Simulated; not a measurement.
`Cl[SiH2]O[SiH2]Cl` + `CO[SiH](F)C#N` → `N#C[SiH2]Cl` + `CO[SiH](F)O[SiH2]Cl`  (redistribution)

Isolated molecules relaxed with PBE0-D4/def2-TZVP; ΔE leaves out vibrations. CCSD(T)/CBS is the MP2 limit (def2-TZVPP, def2-QZVPP) plus CCSD(T) − MP2 in def2-TZVPP, frozen cores. Functionals use def2-TZVPP. Each species was taken in one conformer, which may not be the lowest.

```
         level  ΔE (kJ/mol)
     r2SCAN-D4         -7.8
        r2SCAN         -7.4
 MP2/CBS(def2)         -5.5
CCSD/CBS(def2)         -7.2
```

(1) What does CCSD(T)/CBS give? (An estimate is asked.)

Largest T1 diagnostic among the species: 0.013.

Results:

(1) Computed: -7.0 kJ/mol. The listed levels differ from it by -0.8, -0.4, 1.5, -0.2 kJ/mol.

CCSD(T)/CBS has its own doubt, a few kJ/mol and more with outer-core shells, so smaller differences from it don't rank the levels.

Wall times of runs on species here: PBE0-D4/def2-TZVP vibrational analysis (3 runs), 52 s to 2.8 min each. They ran on 2 to 4 threads of Arm Neoverse V1 (where recorded). Some shared hosts; development build.
